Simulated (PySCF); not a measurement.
**Ra(SH)2: from a saddle point downhill**

PySCF 2.14.0, RKS BP86, Ra CRENBL with ECP78, S def2-SVP, H def2-SVP; non-relativistic Hamiltonian with scalar-relativistic core potentials where named; density fitting; no spin-orbit coupling. Relaxed within the symmetry of its start, the geometry (C2h) is

```xyz
5

Ra    0.0000    0.0000    0.0000
S     0.0000   -0.0155    3.0340
H     0.0000    1.3050    3.3749
S     0.0000    0.0155   -3.0340
H     0.0000   -1.3050   -3.3749
```

and its lowest harmonic modes are -144, -99, -52, 98, 183, 222 cm⁻¹ (negative: unstable). It was moved along the lowest mode and relaxed again, within the group C2 that the move left.

Question: Where does it end, and how much lower?

Answer: In C2, nearly C2v, 0.430 eV lower, after 42 steps:
```xyz
5

Ra   -1.7169    0.0000    0.0000
S    -0.0657    0.3876    2.4088
H     1.1695    0.2130    1.8562
S    -0.0657   -0.3876   -2.4088
H     1.1695   -0.2130   -1.8562
```

Question: How do the contacts change?

Answer: 
| contact | saddle (Å) | end (Å) |
| --- | --- | --- |
| Ra1–S2 (SH) | 3.034 | 2.946 |
| Ra1–S4 (SH) | 3.034 | 2.946 |


Question: Is the end a minimum?

Answer: Yes; lowest modes 56, 122, 150, 239, 243, 268 cm⁻¹.

State: singlet.

Time and hardware: 4 timed runs behind this (inputs of 5 atoms) needed 19 s to 3 min of wall time each, on 2 threads of Intel Xeon Platinum 8259CL (Skylake/Cascade Lake). The hosts were shared with other jobs, which can slow a run.
